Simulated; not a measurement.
**Competing steps**

Reactants: C₃H₁₀Si (C[SiH](C)C) + HCl (brackets give SMILES or just the links). Saddle points were found for several chosen steps; others may exist. Gas-phase electronic energies, without zero-point energy, by CCSD(T) at an estimated basis limit (MP2 extrapolated from triple and quadruple zeta, plus CCSD(T) − MP2 in triple zeta); the program, def2-TZVPP and QZVPP, frozen cores, on PBE0-D4/def2-TZVP structures. Extrapolation: Hartree–Fock as exp(−7.88 √X), correlation as X^−2.97. No counterpoise correction.

**Question.** Rank the steps by the energy of their saddle points, lowest first, and give each saddle's height above the lowest. (An estimate is asked for; the value comes from the calculation.)
A. four-centre ligand exchange, to C₃H₉ClSi (C[Si](C)(C)Cl) + H₂ (breaks or loosens Cl–H, H–Si; forms Cl–Si, H–H)
B. four-centre ligand exchange, to C₂H₇ClSi (C[SiH](C)Cl) + CH₄ (breaks or loosens Cl–H, C–Si; forms Cl–Si, C–H)

**Answer.** By the calculation: A (0.0 kJ/mol), B (29.3 kJ/mol). Heights count from the lowest.

The lowest of these saddles lies at 130.7 kJ/mol relative to the separated reactants.

**Question.** Does the lowest of these saddles lead to the lowest end structure (the products still in contact)? (A judgement: the text doesn't fix the answer.)

**Answer.** The calculation gives: No: the step over a higher saddle ends lower. Relative to the separated reactants, the ends lie at -100.2 (C₃H₉ClSi (C[Si](C)(C)Cl) + H₂); -121.2 (C₂H₇ClSi (C[SiH](C)Cl) + CH₄) kJ/mol.

The T1 diagnostic stays at or below 0.011.

For scale, one of the runs: CCSD(T)/def2-TZVPP, 331 basis functions, launched by `dft run in.yaml --threads 8 --pin off --events-out ev --progress --plain --max-ram 19148MiB`. Time: 6.1 min of wall clock on 8 CPU threads of an Intel Xeon; the host was shared. Peak host memory: 14 GiB.
